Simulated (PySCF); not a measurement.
Match each property card to its molecule.

Structures:
1. `CO[SiH2]OCC[SiH3]`
2. `Cc1ccc[n+](C)c1`
3. `COC[SiH]([SiH3])[SiH3]`
4. `NC1=CC=CC=C1B(F)F`
5. `N1[SiH2]C[C@@H](B(O)O)[SiH2]1`

Card P (geometry PBE0-D3(BJ)/def2-SVP):
* Rotational constants A, B, C: 2.112, 1.009, 0.740 GHz
* Static isotropic polarisability (CAM-B3LYP/def2-SVPD): 121.3 au
* Lowest singlet excitation (TDDFT CAM-B3LYP/def2-SVPD): 6.79 eV (183 nm, f = 0.044)
* Strongest line among the 10 lowest singlet transitions (TDDFT CAM-B3LYP/def2-SVPD): S10 at 7.72 eV (161 nm, f = 0.334)
* Isotropic shieldings of nuclei other than C and H, by class (GIAO PBE0/pcSseg-1): 320 (1 O), 425 (1 Si), 458 (2 Si) ppm

Card Q (geometry GFN2-xTB):
- Rotational constants A, B, C: 7.481, 0.559, 0.538 GHz
- Static isotropic polarisability (PBE0/def2-SVPD): 97.2 au
- Lowest singlet excitation (TDDFT PBE0/def2-SVPD): 7.19 eV (172 nm, f = 0.012)
- HOMO energy (PBE0/def2-SVPD): -8.04 eV
- Lowest triplet excitation (Tamm–Dancoff) (TDA PBE0/def2-SVPD): 6.91 eV
- Dipole moment (PBE0/def2-SVPD): 1.10 D

Card R (geometry PBE0-D3(BJ)/def2-SVP):
- Rotational constants A, B, C: 2.582, 0.912, 0.753 GHz
- Static isotropic polarisability (PBE0/def2-SVPD): 101.7 au
- Core binding energies (ΔSCF SCAN, pcX-2 on the ionised atom, pcseg-1 elsewhere, spin-free X2C, 2p3/2 from a spin–orbit splitting computed afterwards within the 2p shell): Si2p3/2 106.5, Si2p3/2 106.6, B1s 197.0, C1s 289.7, C1s 290.0, N1s 403.9, O1s 538.9 (×2), Si1s 1846.4, Si1s 1846.5 eV
- Strongest line among the 10 lowest singlet transitions (TDDFT PBE0/def2-SVPD): S5 at 7.02 eV (177 nm, f = 0.023)
- HOMO energy (PBE0/def2-SVPD): -7.25 eV

Card S (geometry GFN2-xTB):
- Rotational constants A, B, C: 3.680, 1.840, 1.246 GHz
- Static isotropic polarisability (PBE0/def2-SVPD): 81.5 au
- Lowest singlet excitation (TDDFT PBE0/def2-SVPD): 5.23 eV (237 nm, f = 0.078)
- HOMO energy (PBE0/def2-SVPD): -12.56 eV
- Lowest triplet excitation (Tamm–Dancoff) (TDA PBE0/def2-SVPD): 3.83 eV
- 13C chemical shifts (computed TMS as zero) by class (GIAO PBE0/pcSseg-1): 156.9 (1 C), 153.3 (1 C), 148.8 (1 C), 147.0 (1 C), 137.1 (1 C), 47.7 (1 C), 21.5 (1 C) ppm
- Isotropic shieldings of nuclei other than C and H, by class (GIAO PBE0/pcSseg-1): 42 (1 N) ppm

Card T (geometry PBE0-D3(BJ)/def2-SVP):
- Rotational constants A, B, C: 2.235, 1.094, 0.734 GHz
- Static isotropic polarisability (CAM-B3LYP/def2-SVPD): 92.5 au
- Lowest singlet excitation (TDDFT CAM-B3LYP/def2-SVPD): 4.19 eV (296 nm, f = 0.097)
- Largest of the computed one-bond spin–spin couplings (means over like bonds) (B3LYP/pcJ-1, spin–dipole term left out for some pairs): 13C–1H +171.8, 13C–1H +166.9, 13C–1H +163.8, 13C–1H +163.4, 19F–11B -125.6 (×2), 13C–11B +105.1, 15N–1H -99.5 (×2) Hz
- Vertical ionisation energy (ΔSCF CAM-B3LYP/def2-SVPD): 8.03 eV
- Dipole moment (CAM-B3LYP/def2-SVPD): 2.67 D

Species are written as SMILES; each is one conformer at its optimised geometry, gas phase, non-relativistic unless stated; the electronic structure was computed with PySCF and density fitting. NMR classes are plain means over equivalent atoms (diastereotopic ones count apart unless rotation or inversion swaps them), as if these changed places fast.

Which card belongs to which structure?

P = 3, Q = 1, R = 5, S = 2, T = 4. What ties each card to its structure:
- 1 (card Q), C3H12O2Si2, monoisotopic mass 136.0 u, 7 heavy atoms: an asymmetric top with C = 0.538 GHz, the lowest such constant on the cards; polarisability 97.2 au for 74 electrons; dipole 1.10 D.
- 2 (card S), [C7H10N]+, monoisotopic mass 108.1 u, 8 heavy atoms: 7 C in 7 classes; a HOMO at -12.56 eV for the only species of charge +1; the least shielded carbon (156.9 ppm) is an aromatic CH carbon; an asymmetric top with C = 1.246 GHz, the highest such constant on the cards; polarisability 81.5 au for 58 electrons.
- 3 (card P), C2H12OSi3, monoisotopic mass 136.0 u, 6 heavy atoms: an asymmetric top with C = 0.740 GHz; polarisability 121.3 au for 74 electrons.
- 4 (card T), C6H6BF2N, monoisotopic mass 141.1 u, 10 heavy atoms: an asymmetric top with C = 0.734 GHz; polarisability 92.5 au for 72 electrons; dipole 2.67 D.
- 5 (card R), C2H10BNO2Si2, monoisotopic mass 147.0 u, 8 heavy atoms: core lines of B, C, N, O and Si; an asymmetric top with C = 0.753 GHz; polarisability 101.7 au for 78 electrons.

Time and hardware: 12 timed runs behind this (inputs of 16 to 19 atoms) took 20 s to 8.1 min of wall time each (median 2.3 min), on one thread of various Arm Neoverse and Intel Xeon processors. Of these: PBE0/pcSseg-1 NMR shielding (2 runs, 18 atoms), 20 to 28 s each; TDDFT PBE0/def2-SVPD (3 runs, 18 to 19 atoms), 31 s to 8.1 min each; B3LYP/pcJ-1 indirect spin-spin coupling (16 atoms), 1.8 min; PBE0-D3(BJ)/def2-SVP geometry optimisation (3 runs, 16 to 18 atoms), 1.8 to 4.2 min each; TDDFT CAM-B3LYP/def2-SVPD (2 runs, 16 to 18 atoms), 3 to 6.3 min each. The times give a sense of scale, and aren't a controlled comparison. The hosts were shared with other jobs, which can slow a run.
